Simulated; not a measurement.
GaCl2(CCH) (C2HCl2Ga). Charge 0, multiplicity 1. Geometry r2SCAN-D4/def2-SVP.

```xyz
6

Ga    0.989   -0.554    0.213
Cl    1.019   -2.482    1.114
Cl    2.881    0.292   -0.275
C    -0.622    0.353   -0.134
C    -1.671    0.937   -0.360
H    -2.595    1.454   -0.559
```

The 6-31G sets use Cartesian d functions. B3LYP takes the VWN-RPA correlation.

**Question.** Estimate the orbital energies around the gap (eV) with HF/6-31G, LDA (SPW92)/def2-TZVP, PBE-D4/def2-SVP, B3LYP-D4/6-31G, ωB97M-V/def2-TZVP.

**Answer.** 
| orbital | HF/6-31G | LDA (SPW92)/def2-TZVP | PBE-D4/def2-SVP | B3LYP-D4/6-31G | ωB97M-V/def2-TZVP |
| --- | --- | --- | --- | --- | --- |
| HOMO−13 | -35.08 | -21.75 | -21.46 | -23.69 | -27.62 |
| HOMO−12 | -30.09 | -20.34 | -20.08 | -22.55 | -25.60 |
| HOMO−11 | -29.53 | -19.88 | -19.63 | -22.05 | -25.12 |
| HOMO−10 | -28.74 | -18.88 | -18.57 | -21.18 | -24.14 |
| HOMO−9 | -20.87 | -14.08 | -13.86 | -15.70 | -18.44 |
| HOMO−8 | -18.10 | -12.51 | -12.18 | -13.79 | -16.42 |
| HOMO−7 | -15.13 | -10.18 | -9.89 | -11.31 | -13.78 |
| HOMO−6 | -14.15 | -9.72 | -9.42 | -10.66 | -13.13 |
| HOMO−5 | -13.48 | -8.74 | -8.40 | -9.78 | -12.33 |
| HOMO−4 | -12.96 | -8.18 | -7.84 | -9.21 | -11.76 |
| HOMO−3 | -12.84 | -8.18 | -7.81 | -9.15 | -11.70 |
| HOMO−2 | -12.61 | -8.01 | -7.67 | -8.99 | -11.51 |
| HOMO−1 | -11.82 | -7.92 | -7.58 | -8.70 | -11.19 |
| HOMO | -11.73 | -7.76 | -7.41 | -8.59 | -11.07 |
| LUMO | 0.75 | -3.10 | -2.65 | -2.34 | -0.16 |
| LUMO+1 | 1.81 | -2.28 | -1.74 | -1.63 | 0.97 |
| LUMO+2 | 2.90 | -1.66 | -1.21 | -0.55 | 1.63 |
| LUMO+3 | 4.11 | -0.13 | 0.43 | 1.27 | 3.16 |
| LUMO+4 | 4.57 | 1.03 | 1.51 | 1.55 | 3.22 |
| LUMO+5 | 5.10 | 1.49 | 1.65 | 2.10 | 3.55 |

Time and hardware: 5 timed runs behind this (inputs of 6 atoms) needed 0.4 to 6 s of wall time each (median 0.8 s), on 4 threads of Arm Neoverse V2. Among them: PBE-D4/def2-SVP single point, 0.65 s; B3LYP-D4/6-31G single point, 0.8 s; wB97M-V/def2-TZVP single point, 6 s. Launch command: `dft run in.yaml --threads 4 --pin off --events-out ev --progress --plain --max-ram 3916MiB`. The times give a sense of scale, and aren't a controlled comparison. The hosts were shared, and the program was a development build.
